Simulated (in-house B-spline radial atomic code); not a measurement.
Configurations of neutral plutonium, with energies counted from [Rn] 5f6 7s2. Computed with a B-spline radial code for spherical atoms: Dirac-Hartree-Fock, average of configuration, Fermi nucleus of rms radius 5.8948 fm. Energies include first-order Breit, QED and recoil terms.

Occupations are held fixed; configurations that lie above the ionisation limit could autoionise.

```json
{"configuration": "[Rn] 5f5 6d1 7s2", "E - E(ref) (eV)": "-0.36382", "highest orbital": "6d5/2", "its <r> (bohr)": "3.22"}
{"configuration": "[Rn] 5f5 7s2 8p1", "E - E(ref) (eV)": "2.7085", "highest orbital": "8p3/2", "its <r> (bohr)": "14.57"}
{"configuration": "[Rn] 5f5 7s2 9p1", "E - E(ref) (eV)": "3.3139", "highest orbital": "9p3/2", "its <r> (bohr)": "25.81"}
{"configuration": "[Rn] 5f5 7s2 8d1", "E - E(ref) (eV)": "3.3515", "highest orbital": "8d5/2", "its <r> (bohr)": "24.66"}
{"configuration": "[Rn] 5f5 7s2 10s1", "E - E(ref) (eV)": "3.4671", "highest orbital": "10s1/2", "its <r> (bohr)": "32.4"}
{"configuration": "[Rn] 5f5 6g1 7s2", "E - E(ref) (eV)": "3.7233", "highest orbital": "6g9/2", "its <r> (bohr)": "43.99"}
{"configuration": "[Xe] 4f14 5d10 5f6 6s2 6p5 7s2 9s1", "E - E(ref) (eV)": "26.01", "highest orbital": "9s1/2", "its <r> (bohr)": "20.02"}
{"configuration": "[Xe] 4f14 5d10 5f6 6s2 6p5 7s2 8d1", "E - E(ref) (eV)": "26.301", "highest orbital": "8d5/2", "its <r> (bohr)": "24.85"}
{"configuration": "[Xe] 4f14 5d9 5f6 6s2 6p6 6g1 7s2", "E - E(ref) (eV)": "114.43", "highest orbital": "6g9/2", "its <r> (bohr)": "43.99"}
```

(1) Order these further configurations by energy, lowest first.
A. [Rn] 5f5 7s2 9s1
B. [Rn] 5f6 7s1 10p1
C. [Xe] 4f14 5d9 5f6 6s2 6p6 7s2 10s1
D. [Rn] 5f5 7s2 11s1
E. [Rn] 5f6 7s1 8d1

(2) How far above the reference does [Rn] 5f6 7s1 11p1 lie?

(3) How far above the reference does [Rn] 5f5 7s2 10p1 lie?

(4) How far above the reference does [Xe] 4f14 5d9 5f6 6s2 6p6 7s2 8p1 lie?

(5) Is the reference the lowest configuration at this level of theory?

Results:

(1) A (3.0629 eV), D (3.6732 eV), E (4.2283 eV), B (4.4425 eV), C (114.17 eV).

(2) 4.5868 eV; its least bound orbital is 11p3/2 with <r> = 59 bohr.

(3) 3.5923 eV; its least bound orbital is 10p3/2 with <r> = 40.02 bohr.

(4) 113.41 eV; its least bound orbital is 8p3/2 with <r> = 14.53 bohr.

(5) No: [Rn] 5f5 6d1 7s2 lies 0.3638 eV lower. Averages of configurations without correlation can order differently from the measured ground levels.

Time and hardware: 19 timed runs behind this took 2.4 to 12 s of wall time each (median 7.4 s), on one thread (processor not recorded).
